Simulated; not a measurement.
Reactions of `[SiH3][SiH2][GeH2][SiH2][SiH3]`.

Program: an electronic-structure code. Geometries: PBE0-D4/def2-TZVP. ΔE: electronic, gas phase. CCSD(T)/CBS adds triple-zeta CCSD(T) − MP2 to the extrapolated MP2 energy (def2 sets, frozen cores). This one scheme is used for every species. Functionals use def2-TZVPP. B3LYP here is the variant with VWN-RPA as its local correlation; programs differ in this. For Ga, Ge outer-core shells are correlated without core-valence functions, which leaves a few kJ/mol of doubt a bond. Scalar relativity is left out up to krypton. Each species was taken in one conformer, which may not be the lowest.

```tsv
reaction	CCSD/CBS(def2) (kJ/mol)	MP2/CBS(def2) (kJ/mol)	B3LYP-D4 (kJ/mol)
`[SiH3][SiH2][GeH2][SiH2][SiH3]` + `[NH2][AlH][NH2]` → `[NH2][Al]([NH2])[SiH2][SiH3]` + `[SiH3][SiH2][GeH3]`	14	22	16
`[SiH3][SiH2][GeH2][SiH2][SiH3]` + `NBF` → `NB[SiH2][SiH3]` + `[F][GeH2][SiH2][SiH3]`	129	135	127
`[SiH3][SiH2][GeH2][SiH2][SiH3]` + `OBO` → `OBO[SiH2][SiH3]` + `[SiH3][SiH2][GeH3]`	-51	-46	-49
`[SiH3][SiH2][GeH2][SiH2][SiH3]` + `[SH][GeH3]` → `[SiH3][SiH2][S][GeH3]` + `[SiH3][SiH2][GeH3]`	-32	-37	-30
`[SiH3][SiH2][GeH2][SiH2][SiH3]` + `[SiH3][SiH2][SiH3]` → `[SiH3][SiH2][SiH2][GeH2][SiH2][SiH3]` + `[SiH3][SiH3]`	-2	-4	-4
`[SiH3][SiH2][GeH2][SiH2][SiH3]` + `[CH2]1[NH][AlH]1` → `[SiH3][SiH2][N]1[CH2][AlH]1` + `[SiH3][SiH2][GeH3]`	-37	-37	-37
`[SiH3][SiH2][GeH2][SiH2][SiH3]` + `NCF` → `FCN[SiH2][SiH3]` + `[SiH3][SiH2][GeH3]`	-5	-3	-4
`[SiH3][SiH2][GeH2][SiH2][SiH3]` + `[GaH3]` → `[SiH3][SiH2][GaH2]` + `[SiH3][SiH2][GeH3]`	2	8	4
`[SiH3][SiH2][GeH2][SiH2][SiH3]` + `O=CO` → `O=CO[SiH2][SiH3]` + `[SiH3][SiH2][GeH3]`	-47	-44	-43
`[SiH3][SiH2][GeH2][SiH2][SiH3]` + `OCF` → `FCO[SiH2][SiH3]` + `[SiH3][SiH2][GeH3]`	-44	-40	-43
```

(1) Give the CCSD(T)/CBS values in the same order. (Estimate.)

Largest T1 diagnostic: 0.016, for `O=CO`.

Results:

(1) Computed: 15, 130, -47, -32, -3, -34, -2, 3, -43, -40 kJ/mol.

Wall times of runs on species here (4 to 20 atoms): PBE0-D4/def2-TZVPP single point (24 runs), 0.45 to 5.5 s each on 2 to 4 threads, plus one NVIDIA H100 GPU for 2 of the runs; PBE0-D4/def2-TZVP vibrational analysis (15 runs), 11 s to 3.1 min each on 2 to 4 threads. They ran on various AMD EPYC, Arm Neoverse and Intel Xeon processors (where recorded). Some hosts and some GPUs were shared, and the program was a development build.
